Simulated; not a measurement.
C4H2ClF, SMILES C#C/C=C(/Cl)F.

Coordinates come from a B3LYP-D3(BJ)/def2-SVP optimisation. The structure was generated by enumeration; whether it is a known compound was not checked.

Two levels are set side by side: PBE/def2-SVPD and PBE0/def2-SVPD. Energy differences of separate SCF runs at the same geometry; the states with an electron removed or added have multiplicity 2 and 2. Differences are taken from unrounded values.

| quantity | PBE0 |
|---|---|
| vertical ionisation energy (eV) | 9.20 |
| vertical singlet–triplet gap (eV) | 3.26 |

### Question
What does PBE give, and how far is it from PBE0? (Estimate from the structure and the level; the computed values follow.)

### Answer

| quantity | PBE | PBE minus PBE0 |
|---|---|---|
| vertical ionisation energy (eV) | 9.02 | -0.18 |
| vertical singlet–triplet gap (eV) | 3.28 | 0.01 |

Here PBE gives about what the other level gives.
